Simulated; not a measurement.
Calculated with an electronic-structure code (gas phase, PBE0-D4/def2-TZVP geometries, no zero-point term in ΔE). CCSD(T)/CBS is the MP2 limit (def2-TZVPP, def2-QZVPP) plus CCSD(T) − MP2 in def2-TZVPP, frozen cores. This one scheme is used for every species. Functionals use def2-TZVPP. Each species was taken in one conformer, which may not be the lowest.

`N[SiH]1C=CN1` + H₂ → `C1=C[SiH2]N1` + NH₃  (hydrogenolysis of the Si–N bond)

`N[SiH]1C=CN1`:

Z-matrix (Å, degrees):
```
Si
C 1 1.832
C 1 2.201 2 37.8
N 1 1.696 2 123.1 3 125.9
N 1 1.791 2 76.9 3 7.7
H 1 1.485 2 118.0 3 -99.2
H 2 1.077 1 145.6 3 173.9
H 3 1.090 1 170.3 2 -130.1
H 4 1.005 1 122.5 2 158.3
H 4 1.006 1 122.8 2 -38.9
H 5 1.010 1 129.3 2 -130.9
```

H₂:

Cartesian coordinates in Å:
```
H 0.089 -0.231 -0.279
H -0.089 0.231 0.279
```

`C1=C[SiH2]N1`:

```xyz
9

C     0.761   -0.223   -0.758
C    -0.480    0.212   -1.068
Si   -0.754    0.315    0.744
N     0.962   -0.125    0.634
H     1.560   -0.574   -1.412
H    -0.904    0.377   -2.044
H    -1.022    1.609    1.424
H    -1.596   -0.733    1.379
H     1.473   -0.858    1.101
```

NH₃:

Cartesian coordinates in Å:
```
N -0.274 -0.053 0.038
H -0.126 0.759 -0.549
H 0.200 0.124 0.915
H 0.200 -0.830 -0.405
```

```tsv
level	ΔE (kcal/mol)
PBE0-D4	12.3
r2SCAN0-D4	13.5
```

Problem. What does CCSD(T)/CBS give? (Best estimate.)

Solution. Computed: +12.9 kcal/mol. The listed levels differ from it by -0.6, 0.6 kcal/mol.

Largest T1 diagnostic among the species: 0.013.

The D4 term adds +1.8 kcal/mol with B3LYP and +1.0 kcal/mol with PBE0; it sums over pairs of atoms, weighted by their polarisabilities, and B3LYP, whose exchange is more repulsive, gets the larger term. At CCSD(T), def2-SVP lies −3.5 kcal/mol from the extrapolated value and def2-TZVPP −0.5 kcal/mol.

B3LYP here is the variant with VWN-RPA as its local correlation; programs differ in this.

CCSD(T)/CBS has its own doubt, a few kJ/mol and more with outer-core shells, so smaller differences from it don't rank the levels.

Wall-clock times of runs on species here (2 to 11 atoms): PBE0-D4/def2-TZVPP single point (4 runs), 0.05 to 5.5 s each; r2SCAN0-D4/def2-TZVPP single point (4 runs), 0.15 to 9.5 s each; MP2/def2-QZVPP single point (2 runs), 19 to 36 s each; PBE0-D4/def2-TZVP vibrational analysis (4 runs), 0.15 s to 3.4 min each. They ran on 2 to 4 threads of various AMD EPYC and Arm Neoverse processors (where recorded). Some hosts were shared, so the times are rough. The program was a development build.
